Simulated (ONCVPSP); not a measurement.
# How hard is this phosphorus ONCV potential?

* Element: phosphorus (P)
* Generator: ONCVPSP 4.0.1
* Type: optimised norm-conserving Vanderbilt (ONCV)
* Functional: LDA (Perdew-Wang 92)
* Relativity: scalar-relativistic
* Frozen core: [Ne]
* Valence charge: 5
* Reference configuration: 3s2 3p2.5 (charge +0.5)
* Partial waves: 3s: rc 1.30 bohr, ncon 4, nbas 7, qcut 4.1 1/bohr, 2 projectors, debl 1.45 Ha; 3p: rc 1.90 bohr, ncon 4, nbas 7, qcut 5.1 1/bohr, 1 projector
* Local potential: polynomial inside 1.15 bohr (lpopt 2, dvloc0 0 Ha)
* Core correction: none

For each optimised wave give the share of its norm inside rc, the residual kinetic energy above qcut (Ha) and the cutoffs (Ha) for errors of 10, 1, 0.1 and 0.01 mHa per electron.

| wave | norm inside rc | residual KE | 10 mHa | 1 mHa | 0.1 mHa | 0.01 mHa |
| --- | --- | --- | --- | --- | --- | --- |
| 3s | 0.214 | 3.2e-03 | 6.7 | 15.4 | 61.1 | 77.8 |
| s projector 2 | 0.118 | 1.4e-02 | 15.9 | 79.4 | 100.2 | 117.5 |
| 3p | 0.409 | 2.3e-05 | 3.1 | 4.8 | 10.5 | 19.9 |

The occupied waves need 15 Ha and 61 Ha for 1 and 0.1 mHa. The cutoffs count occupied waves only; projector 2 of the s channel, the hardest unoccupied one, needs 79 Ha at the loose tolerance. Note: no bound ghost flagged; GHOST(+) flagged for s at 121.9 eV.

Timing: the ONCVPSP run behind this took 1.3 s of wall time on one thread (processor not recorded).
